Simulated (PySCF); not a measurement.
C₄H₅Si, charge +1, singlet, at a GFN2-xTB geometry (a state made from the parent by changing its charge), atoms displaced at random by about 0.03 Å a coordinate. Base run: PBE/6-31G, gradient (PySCF).

Input for PySCF:
```python
from pyscf import gto, scf, dft

mol = gto.Mole()
mol.atom = '''
    C    -0.62466517   -1.32551051   -0.04461056
    C     0.69308352   -1.15087507   -0.16886200
    Si    0.98472448    0.74342824   -0.10178383
    C    -0.82530889    1.07789665    0.20685526
    C    -1.51703675   -0.12589569    0.19977354
    H    -1.08727463   -2.30777955   -0.01698928
    H     1.46999321   -1.84638795   -0.39678030
    H     2.13272273    1.61840934   -0.22742195
    H    -1.31765227    1.93926701    0.36287775
    H    -2.43027708   -0.32574873    0.34446769
'''
mol.basis = '6-31g'
mol.charge = 1
mol.verbose = 4
mol.build()

mf = dft.RKS(mol)
mf.xc = 'pbe'
mf.kernel()
g = mf.nuc_grad_method()
grad = g.kernel()
```

The coordinate followed is z of atom 10.

The base run was repeated with changes; each row names its change, and settings that it needs were set with it.

```
change                                                  dE/dx (Eh/bohr)  net force (Eh/bohr)
------------------------------------------------------  ---------------  -------------------
base                                                          -0.023989             0.000017
density fitting = on; auxbasis_response = off                 -0.023991             0.000409
conv_tol = 1e-4                                               -0.024107             0.000017
grid_response = on                                            -0.023989             0.000000
grids.level = 5; grid_response = off                          -0.023989             0.000001
grids.level = 0; grid_response = off                          -0.023948             0.000871
finite difference step (bohr) = 0.01; conv_tol = 1e-11        -0.023985                    -
finite difference step (bohr) = 1e-3; conv_tol = 1e-11        -0.023989                    -
grids.level = 0; grid_response = on                           -0.023642             0.000000
conv_tol = 1e-11                                              -0.023989             0.000017
conv_tol = 1e-6                                               -0.023985             0.000017
density fitting = on                                          -0.023988             0.000017
```

The net force is zero for an exact gradient.
